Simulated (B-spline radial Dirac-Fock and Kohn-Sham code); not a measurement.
**Form factor and incoherent scattering function of Fr²⁵⁺**

System: the Fr²⁵⁺ ion, configuration [Kr] 4d10 4f14 5s2.

The run's input, task.json:

```json
{"items": [{
  "Z": 87,
  "q": 25,
  "cfg": [[1, 0, 2], [2, 0, 2], [2, 1, 6], [3, 0, 2], [3, 1, 6], [3, 2, 10], [4, 0, 2], [4, 1, 6], [4, 2, 10], [4, 3, 14], [5, 0, 2]],
  "A": 223,
  "rrms": 5.6951,
  "do": ["scatter"],
  "s": [0.0, 0.05, 0.1, 0.15, 0.2, 0.25, 0.3, 0.35, 0.4, 0.45, 0.5, 0.6, 0.7, 0.8, 0.9, 1.0, 1.1, 1.2, 1.4, 1.6, 1.8, 2.0, 2.5, 3.0, 3.5, 4.0, 5.0, 6.0],
  "pz": [0, 0.1, 0.2, 0.3, 0.4, 0.5, 0.6, 0.8, 1.0, 1.2, 1.4, 1.6, 1.8, 2.0, 2.5, 3.0, 4.0, 5.0, 7.0, 10.0, 15.0, 20.0, 30.0, 40.0, 60.0, 100.0],
  "hv_scatter": [5000, 8047.8, 10000, 17479.3, 20000, 50000, 200000, 500000]
}]}
```

Run with: `python xray_run.py task.json out`

Calculated with a B-spline atomic structure program, using relativistic Hartree-Fock (Dirac-Fock) wave functions, averaged over the configuration. f₀ is the Fourier transform of the spherical electron density, S the Waller-Hartree incoherent function, and s = sin θ/λ. The electron scattering factor follows from the Mott-Bethe formula f_e = 0.023934 Å⁻¹·(Z − f₀)/s².

```
s (Å⁻¹)      f₀       S  f_e (Å)
      0  62.000   0.000        –
   0.05  61.874   0.112  240.546
    0.1  61.499   0.443   61.034
   0.15  60.882   0.977   27.782
    0.2  60.037   1.686   16.133
   0.25  58.979   2.541   10.730
    0.3  57.730   3.507    7.784
   0.35  56.313   4.552    5.996
    0.4  54.751   5.647    4.824
   0.45  53.073   6.769    4.010
    0.5  51.303   7.901    3.417
    0.6  47.591  10.150    2.620
    0.7  43.802  12.352    2.110
    0.8  40.089  14.500    1.754
    0.9  36.567  16.587    1.490
      1  33.312  18.601    1.285
    1.1  30.367  20.527    1.120
    1.2  27.749  22.354    0.985
    1.4  23.466  25.710    0.776
    1.6  20.304  28.735    0.624
    1.8  18.015  31.519    0.510
      2  16.344  34.103    0.423
    2.5  13.550  39.623    0.281
      3  11.384  43.712    0.201
    3.5   9.422  46.681    0.152
      4   7.789  48.945    0.118
      5   5.743  52.260    0.078
      6   4.773  54.558    0.055
```

f₀ starts at the number of electrons, 62, and has fallen to half at s ≈ 1.08 Å⁻¹. The sum of ⟨r²⟩ over the electrons is 6.846 bohr². For an ion f_e diverges as s goes to zero, because of the net charge.
